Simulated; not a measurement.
Reactions of `[OH][GeH]([GeH3])[GeH3]`.

Isolated molecules relaxed with PBE0-D4/def2-TZVP; ΔE leaves out vibrations. CBS: MP2 limit from def2 TZ/QZ plus the TZ coupled-cluster correction, frozen cores. This one scheme is used for every species, atoms too. Functionals use def2-TZVPP. B3LYP here is the variant with VWN-RPA as its local correlation; programs differ in this. No spin–orbit coupling; open shells (•) take unrestricted orbitals. Spin–orbit coupling would lower the free atoms: a little for O; clearly for Ge. Bonds to Ge are less sure, by a few kJ/mol each and by 10 to 20 or more in all where they break to atoms, as the def2 sets lack core-valence functions. Scalar relativity is left out up to krypton. Each species was taken in one conformer, which may not be the lowest.

| reaction | r2SCAN-D4 (eV) | B3LYP-D4 (eV) |
| --- | --- | --- |
| `[OH][GeH]([GeH3])[GeH3]` + H–F → `[OH][GeH]([F])[GeH3]` + GeH₄ | -0.51 | -0.49 |
| `[OH][GeH]([GeH3])[GeH3]` + H₂O → `[OH][GeH]([OH])[GeH3]` + GeH₄ | -0.09 | -0.07 |
| `[OH][GeH]([GeH3])[GeH3]` → `[OH][GeH2][GeH3]` + `[GeH2]` | 2.26 | 1.97 |
| `[OH][GeH]([GeH3])[GeH3]` + `NBCF` → `N[B]([GeH3])CF` + `[OH][GeH2][GeH3]` | 0.53 | 0.57 |
| `[OH][GeH]([GeH3])[GeH3]` + `B[CH2][AlH2]` → `B[CH2][AlH][GeH3]` + `[OH][GeH2][GeH3]` | 0.00 | 0.06 |
| `[OH][GeH]([GeH3])[GeH3]` + H₂ → `[OH][GeH2][GeH3]` + GeH₄ | 0.16 | 0.16 |
| `[OH][GeH]([GeH3])[GeH3]` + `CSS` → `CS[S][GeH3]` + `[OH][GeH2][GeH3]` | -0.14 | -0.13 |
| `[OH][GeH]([GeH3])[GeH3]` → `[GeH3]`• + `[OH][GeH][GeH3]`• | 2.82 | 2.84 |
| `[OH][GeH]([GeH3])[GeH3]` → 3 Ge• + 8 H• + O• | 34.74 | 34.36 |
| `[OH][GeH]([GeH3])[GeH3]` + H₂S → `[SH][GeH3]` + `[OH][GeH2][GeH3]` | -0.10 | -0.07 |

(1) Give the CCSD(T)/CBS values in the same order. (Estimate.)

Largest T1 diagnostic: 0.014, for `[OH][GeH][GeH3]`•.

Answers

(1) The program gave: -0.40, -0.04, 2.12, 0.52, 0.03, 0.16, -0.14, 3.15, 34.95, -0.07 eV.

Wall times of runs on species here (2 to 12 atoms): PBE0-D4/def2-TZVPP single point (19 runs), 0.05 to 28 s each on 2 to 4 threads; r2SCAN-D4/def2-TZVPP single point (19 runs), 0.2 to 22 s each on 2 to 4 threads; PBE0-D4/def2-TZVP relaxation (19 runs), 0.15 to 75 s each on 2 to 4 threads, plus one NVIDIA H100 GPU for 2 of the runs; PBE0-D4/def2-TZVP vibrational analysis (15 runs), 0.15 s to 2.3 min each on 2 to 4 threads. They ran on various AMD EPYC, Arm Neoverse and Intel Xeon processors (where recorded). Some hosts and some GPUs were shared, and the program was a development build.
